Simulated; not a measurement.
Excited configurations of the curium ion Cm3+: one electron is placed in a higher orbital outside [Rn] 5f6. The ground configuration is [Rn] 5f7. All-electron calculation, scalar-relativistic Kohn-Sham, PBEsol, spin-unpolarised, spherical densities, finite nucleus; Fermi nuclear charge, rms radius 5.8153 fm. Program: a radial shooting solver on a logarithmic mesh with Libxc functionals. Excitation = E - E(ground); binding = E(ion) - E, where the ion is the core of charge +4; n* = 4/sqrt(2 binding) in atomic units, and the quantum defect is n - n*.

| outer orbital | excitation (eV) | binding (eV) | n* | quantum defect | eigenvalue (eV) | <r> (bohr) |
|---|---|---|---|---|---|---|
| 6d | 9.022 | 29.376 | 2.722 | 3.278 | -24.651 | 2.317 |
| 6f | 24.770 | 13.627 | 3.997 | 2.003 | -11.468 | 4.507 |
| 7s | 9.717 | 28.680 | 2.755 | 4.245 | -25.184 | 2.989 |
| 7p | 16.778 | 21.619 | 3.173 | 3.827 | -18.969 | 3.704 |
| 7d | 23.659 | 14.738 | 3.843 | 3.157 | -12.912 | 5.028 |
| 7f | 29.412 | 8.985 | 4.922 | 2.078 | -7.807 | 7.776 |

The Delta-SCF ionisation energy is 38.397 eV (NIST Atomic Spectra Database: 37.7 eV, semi-empirical). Self-interaction in the functional shifts the binding energies and quantum defects, so they are the method's values and not measured ones. Spin polarisation and multiplet splitting are left out, so open shells lie too high by an amount that depends on their filling. Spin-orbit splitting is averaged out at the scalar-relativistic level.

Beside tabulated values, note that spin-unpolarised runs miss the spin-polarisation part of the exchange energy of open shells, and scalar-relativistic runs lack spin-orbit coupling.

Cost: 8 timed runs behind this took 0.22 to 0.26 s of wall time each (median 0.24 s), on one thread (processor not recorded).
